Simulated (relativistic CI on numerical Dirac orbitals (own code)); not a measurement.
At58+: computed level list

These numbers are calculated, not measured: Dirac-Coulomb-Breit CI, KLI orbitals optimised for each configuration, QED by a radiative potential, unscaled Slater integrals (own radial code, finite nucleus).

Configurations in the expansion (outside the closed core [Ne]): 3s²3p⁶3d⁹, 3s²3p⁵3d¹⁰, 3s3p⁶3d¹⁰, 3s²3p⁶3d⁸4s, 3s²3p⁶3d⁸4p, 3s²3p⁴3d¹⁰4s, 3s²3p⁶3d⁸4d, 3s²3p⁴3d¹⁰4p, 3s²3p⁵3d⁹4s, 3s²3p⁶3d⁸4f, 3s²3p⁴3d¹⁰4d, 3s²3p⁵3d⁹4p, 3s3p⁵3d¹⁰4s, 3s²3p⁶3d⁷4s², 3s3p⁵3d¹⁰4p, 3s²3p⁵3d⁹4d. Levels of other configurations are missing.

The lowest level is 3s²3p⁶3d⁹ ²D5/2, with 100 % of that term; Hund's rules for 3s²3p⁶3d⁹ give ²D with J = 5/2, in agreement.

```tsv
No.	Configuration	Term	J	E (eV)	%	Next component (%)	Lifetime (s)
1	3s²3p⁶3d⁹	²D	5/2	0.00	100		
2	3s²3p⁶3d⁹	²D	3/2	130.24	100		5.42e-08
3	3s²3p⁵3d¹⁰	²P°	3/2	593.73	100		3.51e-13
4	3s²3p⁵3d¹⁰	²P°	1/2	1213.39	100		5.93e-14
5	3s3p⁶3d¹⁰	²S	1/2	1515.28	100		6.61e-14
6	3d⁸(3F)4s	⁴F	9/2	2286.11	85	15 ²G	3.79e-10
7	3d⁸(3F)4s	²F	7/2	2289.87	62	23 ⁴F	2.91e-11
8	3d⁸(1D)4s	²D	5/2	2298.08	48	44 ⁴P	8.05e-11
9	3d⁸(1D)4s	²D	3/2	2299.98	49	34 ²P	2.96e-11
10	3d⁸(1S)4s	²S	1/2	2323.37	53	32 ⁴P	2.05e-11
11	3d⁸(3F)4p	⁴D°	7/2	2409.20	46	24 ²F°	1.11e-11
12	3d⁸(3F)4p	²G°	9/2	2411.00	41	26 ⁴G°	1.64e-11
13	3d⁸(3F)4s	⁴F	7/2	2415.53	75	25 ²F	7.56e-11
14	3d⁸(3F)4s	⁴F	5/2	2416.56	63	35 ²F	5.42e-11
15	3d⁸(1D)4p	²P°	3/2	2420.67	30	30 ²D°	1.59e-11
16	3d⁸(1D)4p	²F°	5/2	2421.62	40	30 ²D°	1.64e-11
17	3d⁸(3P)4s	⁴P	5/2	2427.25	49	24 ²F	6.16e-11
18	3d⁸(3P)4s	⁴P	3/2	2428.23	30	27 ⁴F	5.50e-11
19	3d⁸(1G)4s	²G	9/2	2433.02	85	15 ⁴F	6.32e-11
20	3d⁸(3P)4s	⁴P	3/2	2433.75	62	34 ²P	5.05e-11
21	3d⁸(1G)4s	²G	7/2	2433.94	84	14 ²F	4.54e-11
22	3d⁸(3P)4s	²P	1/2	2436.21	67	33 ⁴P	2.60e-11
23	3d⁸(1S)4p	²P°	1/2	2445.70	64	26 ⁴D°	8.89e-12
24	3d⁸(3F)4p	⁴G°	7/2	2538.59	55	19 ²G°	6.51e-13
25	3d⁸(3F)4p	⁴F°	5/2	2539.49	39	29 ⁴D°	1.40e-13
26	3s²3p⁶3d⁸4p	²D°	3/2	2549.89	25	23 ⁴D°	3.46e-13
27	3d⁸(3P)4p	²D°	5/2	2551.70	27	25 ²F°	1.09e-13
28	3d⁸(3F)4s	⁴F	3/2	2552.11	62	32 ²D	1.02e-10
29	3d⁸(3F)4s	²F	5/2	2553.66	36	31 ²D	3.96e-11
30	3d⁸(3P)4p	⁴P°	1/2	2555.02	53	28 ⁴D°	1.68e-11
31	3d⁸(1G)4p	²H°	9/2	2555.50	64	27 ²G°	1.65e-11
32	3d⁸(1G)4p	²F°	7/2	2558.33	54	33 ²G°	6.18e-14
33	3d⁸(3P)4p	⁴D°	3/2	2559.49	43	30 ²P°	7.31e-14
34	3d⁸(1S)4s	²S	1/2	2582.40	47	34 ⁴P	2.59e-11
35	3d⁸(3F)4p	⁴G°	11/2	2628.42	85	15 ²H°	7.06e-13
36	3d⁸(3F)4p	⁴F°	9/2	2632.30	58	38 ²G°	7.06e-13
37	3d⁸(3F)4p	²F°	7/2	2632.78	55	32 ⁴D°	7.03e-14
38	3d⁸(3F)4p	²D°	5/2	2632.95	60	20 ²F°	5.41e-14
39	3d⁸(1D)4p	²D°	5/2	2640.67	56	25 ⁴P°	6.20e-14
40	3d⁸(1D)4p	²F°	7/2	2643.91	48	42 ⁴D°	5.01e-13
41	3d⁸(1D)4p	²P°	1/2	2644.50	60	25 ²S°	7.15e-13
42	3d⁸(3P)4p	²P°	3/2	2645.60	52	26 ²D°	4.53e-14
43	3d⁸(1S)4p	²P°	3/2	2668.01	53	16 ²D°	2.22e-13
44	3d⁸(3F)4p	⁴G°	5/2	2674.86	46	37 ²F°	2.37e-13
45	3d⁸(3F)4p	²D°	3/2	2680.51	40	30 ⁴F°	4.08e-14
```

Energies count from the lowest computed level; ° marks odd parity; lifetimes are radiative, by E1, M1, E2, M2 decay to levels of this space only. Percentages are summed over parent terms; the parents shown are those of the largest component, closed shells are left out there.

The mean weight of the leading LS term, summed over parents, in these 45 levels is 59 %, and that of the leading jj configuration (from the same eigenvectors) 100 %, so jj coupling describes them better and the LS labels are nominal.

At this charge energies of transitions that change n are usually good to better than 1 %, and those within a shell (Δn = 0) to a few per cent.

LS names give the leading component of a level, which can be under half, so a name can repeat, a term be missing and a line seem to break the LS rules.

Time and hardware: the run behind this took 0.77 s of wall time on one thread (processor not recorded).
